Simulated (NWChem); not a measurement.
|  | SMILES | formula | geometry optimised at |
|---|---|---|---|
| A | C#C/C=C\F | C4H3F | PBE-D3(BJ)/def2-SVP |
| B | Nc1occc1 | C4H5NO | PBE0/def2-SVP |
| C | [O]=[Mo]([F])(=[S])[Cl] | MoSOClF | PBE0/def2-SVP |
| D | NC[Si@H](N)F | CH7FN2Si | B3LYP/6-31G* (spherical d) |

Q: Rank by dipole moment, lowest first, as NWChem gives it at PW6B95/def2-SVP; def2 core potentials past Kr. Flexible species stand in one conformer each, which need not be the lowest.

A: C (0.78 D), A (1.32 D), B (1.73 D), D (2.03 D)
